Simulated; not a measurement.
Relaxations of different proposals for one formula. AlGaF4. Multiplicity 1 throughout.

The numbers are results of PBE-D3(BJ)/def2-TZVP, restricted, not measurements.

```
                                   start  first stationary point                                                                                                                                      final structure  point group  ΔE (kcal/mol)
-  -------------------------------------  ----------------------  ---------------------------------------------------------------------------------------------------------------------------------------------------  -----------  -------------
A  three ligands on one centre, atom Al1                 minimum                           network as at the start; three-dimensional, 5 bonds (1 Al with 4 neighbours, 4 F with 1 neighbour, 1 Ga with 2 neighbours)          C3v            0.0
B              two monomers face to face                 minimum                           three-dimensional, 5 bonds (1 Al with 3 neighbours, 4 F with 1 neighbour, 1 Ga with 3 neighbours) [F][Al]([F])[Ga]([F])[F]          C2v           23.9
C           two intended bridges, folded                 minimum                                                    three-dimensional, 5 bonds (1 Al with 4 neighbours, 4 F with 1 neighbour, 1 Ga with 2 neighbours)          C3v            0.0
D            direct bond, ends staggered                 minimum  network as at the start; three-dimensional, 5 bonds (1 Al with 3 neighbours, 4 F with 1 neighbour, 1 Ga with 3 neighbours) [F][Al]([F])[Ga]([F])[F]          C2v           23.9
```

ΔE is the electronic energy of the final structure above the lowest one found. Bonds are judged by distance (1.2 times the sum of covalent radii, 1.32 for bridging hydrogen, 1.5 where pieces are held stiffly; atoms across a flat four-ring of two O, N, S or halogen bridges, and doubly bridged s-block atoms, are not joined). A few starts can't show that the lowest structure is among them.
